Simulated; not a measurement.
Coupled-cluster diagnostics for Na3Sb (the lowest singlet isomer of a short search).

Geometry of the singlet (r2SCAN-D4/def2-TZVP):

Cartesian coordinates in Å:
```
Na 1.676 -1.232 -1.094
Na 0.704 1.565 1.606
Na -2.039 -1.098 0.403
Sb -0.341 0.764 -0.915
```

In the def2 sets Sb takes a core potential; there is no spin–orbit coupling. Correlated methods freeze 7 core orbitals; core or outer-core shells of Na, Sb are correlated, in sets that lack core-valence functions. The structure comes from a short search, and lower isomers may exist.

**Question.** Estimate the CCSD(T) correlation energy, the shares of MP2 and (T), T1 and the reference's ⟨S²⟩ for: charge 0, singlet, own geometry in def2-TZVPP; and the rough time on 4 threads of Arm Neoverse V2 on a shared host.

**Answer.** 
| state | basis | correlation (eV) | MP2 share (%) | (T) share (%) | T1 | ⟨S²⟩ (pure) | wall time | remarks |
| --- | --- | --- | --- | --- | --- | --- | --- | --- |
| charge 0, singlet, own geometry | def2-TZVPP | -24.639 | 97.2 | 2.8 | 0.012 | 0.00 (0.00) | 40 s | restricted SCF unstable |
Customary marks for T1 are 0.02 (closed shells), 0.045 (open shells) and about 0.05 (3d metals). T1 stays under 0.02 throughout.
